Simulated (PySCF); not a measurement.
How PBE and CAM-B3LYP compare on the dipole moment of molecules with a metal or metalloid centre.

Values in D, from PySCF. Where two bases are given, the first is that of PBE. CAM-B3LYP is a level with its own limits.

```json
[
 {"system": "In(H)(OH)2(NH3) singlet", "basis": "def2-TZVP", "PBE": "2.10", "CAM-B3LYP": "2.08", "PBE − CAM-B3LYP": "0.02"},
 {"system": "Ga(Me)(OMe)2 singlet", "basis": "def2-TZVP", "PBE": "1.25", "CAM-B3LYP": "1.41", "PBE − CAM-B3LYP": "-0.15"},
 {"system": "F[SiH2]O[SiH](F)F singlet", "basis": "def2-TZVP", "PBE": "0.72", "CAM-B3LYP": "0.77", "PBE − CAM-B3LYP": "-0.06"},
 {"system": "Cd(SiH3)(SiMe3) singlet", "basis": "def2-SVP", "PBE": "2.04", "CAM-B3LYP": "2.32", "PBE − CAM-B3LYP": "-0.28"},
 {"system": "[CH3][Al]([CH3])[CH2]C[Si](O)(O)O singlet", "basis": "def2-SVP", "PBE": "0.84", "CAM-B3LYP": "0.92", "PBE − CAM-B3LYP": "-0.08"},
 {"system": "Ga2(mu-H)2(Cl)4 singlet", "basis": "def2-TZVP", "PBE": "0.00", "CAM-B3LYP": "0.00", "PBE − CAM-B3LYP": "0.00"},
 {"system": "Al(SMe)3 singlet", "basis": "def2-TZVP", "PBE": "0.00", "CAM-B3LYP": "0.00", "PBE − CAM-B3LYP": "0.00"},
 {"system": "B(H)(Me)(NHiPr) singlet", "basis": "def2-SVP", "PBE": "1.84", "CAM-B3LYP": "1.76", "PBE − CAM-B3LYP": "0.09"},
 {"system": "B(Et)(OH)2 singlet", "basis": "def2-TZVP", "PBE": "1.43", "CAM-B3LYP": "1.51", "PBE − CAM-B3LYP": "-0.08"},
 {"system": "Ga(H)2(Me) singlet", "basis": "def2-TZVP", "PBE": "0.73", "CAM-B3LYP": "0.65", "PBE − CAM-B3LYP": "0.08"},
 {"system": "B(F)(Br)(NH2) singlet", "basis": "def2-TZVP", "PBE": "2.86", "CAM-B3LYP": "2.91", "PBE − CAM-B3LYP": "-0.05"},
 {"system": "Al(H)2(F) singlet", "basis": "def2-TZVP", "PBE": "1.33", "CAM-B3LYP": "1.45", "PBE − CAM-B3LYP": "-0.12"},
 {"system": "Si(F)3(Vi) singlet", "basis": "def2-TZVP", "PBE": "2.66", "CAM-B3LYP": "2.83", "PBE − CAM-B3LYP": "-0.17"},
 {"system": "Ga(H)2(Me)(OH2) singlet", "basis": "def2-TZVP", "PBE": "3.65", "CAM-B3LYP": "3.71", "PBE − CAM-B3LYP": "-0.06"},
 {"system": "Sn(Me)(NMe2) singlet", "basis": "def2-TZVP", "PBE": "0.79", "CAM-B3LYP": "0.39", "PBE − CAM-B3LYP": "0.40"},
 {"system": "Si(Cl)2(Me)(iPr) singlet", "basis": "def2-SVP", "PBE": "1.94", "CAM-B3LYP": "1.99", "PBE − CAM-B3LYP": "-0.05"},
 {"system": "Ga(OH)3(OH2) singlet", "basis": "def2-TZVP", "PBE": "1.65", "CAM-B3LYP": "1.67", "PBE − CAM-B3LYP": "-0.02"},
 {"system": "C[SiH2][O][Al]([CH3])[CH3] singlet", "basis": "def2-SVP", "PBE": "0.75", "CAM-B3LYP": "0.68", "PBE − CAM-B3LYP": "0.07"},
 {"system": "Cl[Si](Cl)(Cl)[NH][Ge]([Cl])([Cl])[Cl] singlet", "basis": "def2-TZVP", "PBE": "1.18", "CAM-B3LYP": "1.24", "PBE − CAM-B3LYP": "-0.06"},
 {"system": "Ge(H)(SMe)3 singlet", "basis": "def2-SVP", "PBE": "1.17", "CAM-B3LYP": "1.15", "PBE − CAM-B3LYP": "0.02"},
 {"system": "Sn(H)3(SH) singlet", "basis": "def2-TZVP", "PBE": "1.47", "CAM-B3LYP": "1.61", "PBE − CAM-B3LYP": "-0.14"},
 {"system": "Zn(H)(F) singlet", "basis": "def2-TZVP", "PBE": "1.99", "CAM-B3LYP": "2.13", "PBE − CAM-B3LYP": "-0.14"},
 {"system": "C[Si](C)(C)[SiH2][Al]([OH])[OH] singlet", "basis": "def2-SVP", "PBE": "1.78", "CAM-B3LYP": "1.86", "PBE − CAM-B3LYP": "-0.08"},
 {"system": "Al(GeH3)(OH)(OMe) singlet", "basis": "def2-TZVP", "PBE": "2.24", "CAM-B3LYP": "2.49", "PBE − CAM-B3LYP": "-0.24"}
]
```

The mean difference from CAM-B3LYP is -0.05 D (median -0.06) and the mean absolute one 0.10 D (median 0.08); PBE lies above in 7 and below in 17 of 24 cases. It is closest for Al(SMe)3 singlet (0.00), Ga2(mu-H)2(Cl)4 singlet (0.00), In(H)(OH)2(NH3) singlet (0.02) and furthest off for Sn(Me)(NMe2) singlet (0.40), Cd(SiH3)(SiMe3) singlet (-0.28), Al(GeH3)(OH)(OMe) singlet (-0.24).
